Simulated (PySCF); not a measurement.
Computed XPS line lists of a few unrelated compounds.

The calculation used delta-SCF UKS SCAN, pcX-2 on the ionised atom, pcseg-1 elsewhere, spin-free X2C (PySCF 2.14.0). Geometries: PBE0-D3(BJ)/def2-SVP; isolated species, one conformer each.

Line lists (1s up to Mg, 2p3/2 beyond; areas count atoms within a level, one atom standing for each set equivalent by bonding):
1. C 1s: 290.88 (area 1), 290.94 (area 1), 291.21 (area 1), 291.58 (area 1), 291.79 (area 1), 294.63 (area 1) eV; N 1s: 404.91 eV; O 1s: 537.57 (area 1), 539.87 (area 1) eV
2. C 1s: 291.66 (area 1), 293.03 (area 1), 294.90 (area 1) eV; N 1s: 405.81 eV; F 1s: 694.16 eV
3. B 1s: 196.92 eV; C 1s: 290.47 (area 3), 290.79 (area 1), 292.11 (area 1), 292.30 (area 1) eV; O 1s: 538.42 (area 1), 538.59 (area 1) eV
4. C 1s: 283.26 (area 1), 285.39 (area 1), 285.46 (area 1), 285.63 (area 1) eV; O 1s: 529.69 eV

Structures:
A. `C=C(F)C#N`
B. `C/C=C(/C)[O-]`
C. `CC(C)(C)[C@H]1COBO1`
D. `O=C(O)c1ccccn1`

**Question.** Match each list to its structure.

**Answer.** 
- 1 = D: no other candidate has this set of levels. C 1s: 290.88 aromatic CH carbon, 290.94 aromatic CH carbon, 291.21 aromatic CH carbon, 291.58 aromatic CH next to a ring nitrogen, 291.79 substituted aromatic carbon, 294.63 carboxylic acid carbon; N 1s: 404.91 pyridine-type nitrogen; O 1s: 537.57 acid carbonyl oxygen, 539.87 acid hydroxyl oxygen.
- 2 = A: no other candidate has this set of levels. C 1s: 291.66 terminal =CH2 carbon, 293.03 nitrile carbon, 294.90 vinylic C–F carbon; N 1s: 405.81 nitrile nitrogen; F 1s: 694.16 vinyl fluorine.
- 3 = C: no other candidate has this set of levels. B 1s: 196.92 three-coordinate boron; C 1s: 290.47 methyl carbon (×3), 290.79 quaternary sp3 carbon, 292.11 sp3 carbon bound to oxygen, 292.30 sp3 carbon bound to oxygen; O 1s: 538.42 boron-bound oxygen, 538.59 boron-bound oxygen.
- 4 = B: no other candidate has this set of levels. C 1s: 283.26 carbon bonded to 2 C and H, 285.39 allylic carbon, 285.46 allylic carbon, 285.63 vinylic carbon bearing oxygen; O 1s: 529.69 enolate oxygen.

2 of these hole states are spin-contaminated (⟨S²⟩ up to 0.94, against 0.75; counted from 0.85) and less certain.

Time and hardware: 4 timed runs behind this (inputs of 7 to 22 atoms) needed 21 s to 5.4 min of wall time each, on one thread of Arm Neoverse N1 or Intel Xeon Platinum 8559C (where recorded). Some hosts were shared, so the times are rough.
